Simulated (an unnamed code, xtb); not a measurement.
**Ligand exchange: C2H7BO2 + C2H7Al → CH5BO2 + C3H9Al**

Species: C2H7BO2 `COB(C)O`, singlet; C2H7Al `C[CH2][AlH2]`, singlet; CH5BO2 `COBO`, singlet; C3H9Al `C[CH2][AlH][CH3]`, singlet. The partners trade CH3 for H: B–CH3 and Al–H bonds give way to B–H and Al–CH3.

Shapes, held fixed at every level: PBE0-D4/def2-TZVP. Flexible molecules stand in one conformer, not always the lowest. Programs: unnamed code, xtb 6.7.1. The zero-point and thermal change to 298 K, harmonic and unscaled (PBE0-D4/def2-TZVP), is +2.9 kJ/mol.

(1) Estimate ΔH(298 K) of this reaction.

Results:

(1) The highest level, CCSD(T)/CBS estimate, gives ΔH(298 K) = +4.0 kJ/mol; the levels span +3.1 to +194.4. That is about zero within the method's error. GFN0-xTB strays far from the other rows. The column of differences is taken from that level and isn't an error. No measured value is set beside it here. The CBS estimate extrapolates MP2 from def2-TZVPP and def2-QZVPP and adds CCSD(T) − MP2 in the triple-zeta set, cores frozen.

```tsv
level	kind	ΔH(298 K) (kJ/mol)	less CCSD(T)/CBS estimate
GFN0-xTB	semi-empirical	+194.4	+190.4
HF/def2-TZVPP	Hartree–Fock	+8.5	+4.5
SPW92/def2-TZVPP	LDA	+7.7	+3.7
r2SCAN-D4/def2-TZVPP	meta-GGA	+4.1	+0.1
r2SCAN0-D4/def2-TZVPP	global hybrid	+5.4	+1.4
MP2/def2-SVP	perturbation theory	+11.1	+7.1
MP2/def2-TZVPP	perturbation theory	+3.1	-0.9
CCSD(T)/def2-SVP	coupled cluster or CI	+12.9	+8.9
CCSD(T)/CBS estimate	coupled cluster or CI	+4.0	0.0
```

Time and hardware: wall time on various Arm Neoverse and Intel Xeon processors (where recorded). PBE0-D4/def2-TZVP vibrational analysis in the unnamed code (4 runs, 9 to 13 atoms), 58 s to 2.1 min each on 2 to 4 threads. Each time covers all that its run computed. Some hosts were shared with other jobs. The unnamed code was a development build.
